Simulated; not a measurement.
The indium ion In+, 48 electrons, occupied as [Ar] 3d10 4s2 4p4 4d10 5s2 5p2 (not the ground configuration). Calculated with a radial shooting solver on a logarithmic mesh with Libxc functionals: Dirac Kohn-Sham, XLYP, spin-unpolarised, spherical densities, finite nucleus; open shells fill j = l - 1/2 first; Fermi nuclear charge, rms radius 4.6156 fm.

Spin-orbit splittings of the eigenvalues, e(l+1/2) - e(l-1/2), with zeta = 2 splitting/(2l+1) and mean radii in bohr:

| shell | occ. | splitting (eV) | zeta (eV) | <r> j=l-1/2 | <r> j=l+1/2 |
|---|---|---|---|---|---|
| 2p | 6 | 211.1 | 140.7 | 0.1084 | 0.1137 |
| 3p | 6 | 38.14 | 25.43 | 0.3393 | 0.3504 |
| 3d | 10 | 7.819 | 3.128 | 0.3220 | 0.3256 |
| 4p | 4 | 6.991 | 4.661 | 0.8835 | 0.9115 |
| 4d | 10 | 1.001 | 0.4004 | 1.086 | 1.098 |
| 5p | 2 | 0.6489 | 0.4326 | 2.706 | 2.806 |

The run behind this took 0.18 s of wall time on one thread (processor not recorded).
